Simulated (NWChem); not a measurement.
|  | SMILES | formula | geometry optimised at |
|---|---|---|---|
| A | [NH2][Ge][Br] | GeNH2Br, singlet | PBE0/def2-SVP |
| B | Cl[TeH] | HTeCl | PBE0/def2-SVP |
| C | [ZrH3][I] | ZrH3I | PBE0/def2-SVP |
| D | [Se]([SiH3])F | SiH3SeF | B3LYP/6-31G* (spherical d) |

Q: Rank by lowest singlet excitation energy, lowest first, as NWChem gives it at PBE/def2-SVPD, full TDDFT; def2 core potentials past Kr. Flexible species stand in one conformer each, which need not be the lowest.

A: B (2.19 eV), D (2.77 eV), C (3.58 eV), A (3.96 eV)
